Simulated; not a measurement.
Ni4+, 24 electrons, occupied as [Ar] 3d6.

Method: scalar-relativistic Kohn-Sham, BLYP, spin-polarised, spherical densities, point nucleus; open shells are filled with parallel spins first; computed with a radial shooting solver on a logarithmic mesh with Libxc functionals.

Energy parts (eV):
part                      energy
total                 -41268.539
kinetic                41848.282
electron-nucleus      -97535.107
Hartree                16103.964
exchange-correlation   -1685.679

Orbitals (lengths in bohr, moments of r in powers of bohr; <r^-3> diverges for s and p1/2; r(max) is where P^2 peaks):
| orbital | occ. | eigenvalue (eV) | <r^2> | <r> | <r^-3> | r(max) |
|---|---|---|---|---|---|---|
| 1s down | 1 | -8278.378 | 0.003935 | 0.05409 | - | 0.03540 |
| 1s up | 1 | -8278.376 | 0.003935 | 0.05409 | - | 0.03540 |
| 2s up | 1 | -1047.686 | 0.07093 | 0.2451 | - | 0.2047 |
| 2s down | 1 | -1045.059 | 0.07069 | 0.2448 | - | 0.2045 |
| 2p up | 3 | -910.3895 | 0.05701 | 0.2155 | 623.5 | 0.1649 |
| 2p down | 3 | -908.4003 | 0.05676 | 0.2151 | 625.6 | 0.1647 |
| 3s up | 1 | -174.8883 | 0.6086 | 0.7272 | - | 0.6351 |
| 3s down | 1 | -169.6168 | 0.6149 | 0.7307 | - | 0.6363 |
| 3p up | 3 | -134.7862 | 0.6686 | 0.7553 | 84.24 | 0.6399 |
| 3p down | 3 | -129.6335 | 0.6796 | 0.7610 | 82.68 | 0.6418 |
| 3d up | 5 | -70.3945 | 0.8618 | 0.8333 | 8.681 | 0.6029 |
| 3d down | 1 | -65.4435 | 0.9163 | 0.8560 | 8.383 | 0.6096 |

The highest occupied level is 3d down at -65.444 eV. Summed over all electrons, <r^2> = 10.98 bohr^2, which gives a Langevin (diamagnetic) susceptibility term of -8.7 x 10^-6 cm^3/mol. Spin moment in Bohr magnetons: 4.

The run behind this took 0.15 s of wall time on one thread (processor not recorded).
